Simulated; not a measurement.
`Fc1c(F)c(F)c(F)c(F)c1F`. Total charge 0; spin multiplicity 1.

Z-matrix (Å, degrees):
```
C
C 1 1.386
C 1 1.386 2 120.0
F 1 1.322 2 120.0 3 -180.0
C 2 1.386 1 120.0 3 0.0
F 2 1.322 1 120.0 3 -180.0
C 3 1.386 1 120.0 2 -0.0
F 3 1.322 1 120.0 2 180.0
F 5 1.322 2 120.0 1 180.0
C 5 1.386 2 120.0 1 0.0
F 7 1.322 3 120.0 1 -180.0
F 10 1.322 5 120.0 2 -180.0
```

Task: What are the harmonic wavenumbers in cm⁻¹ at PBE0-D4/def2-TZVP (finite differences of forces, unscaled)? (Estimate.)

Result: the program gave: 138, 138, 188, 218, 270, 270, 279, 320, 320, 378, 378, 449, 449, 575, 607, 670, 670, 719, 802, 1042, 1042, 1203, 1203, 1337, 1365, 1552, 1581, 1581, 1706, 1706.

Task: Is this a minimum?

Result: Yes, all 30 modes are real.

Task: Give the ideal-gas thermochemistry at 298.15 K and 1 bar (rigid rotor, harmonic oscillator; point group D6h, symmetry number 12).

Result: Zero-point energy 138.5 kJ/mol; H(298) − E = 166.0 kJ/mol; entropy 379.7 J/(mol·K), of which translation 174.0, rotation 107.9, vibration 97.7; G(298) − E = 52.8 kJ/mol.

Wall-clock times of runs on this molecule (12 atoms): PBE0-D4/def2-TZVP relaxation, 8 s; PBE0-D4/def2-TZVP vibrational analysis, 2.8 min. They ran on one NVIDIA H100 GPU, with 2 threads of AMD EPYC 7R13. The hosts and some GPUs were shared, so the times are rough. The program was a development build.
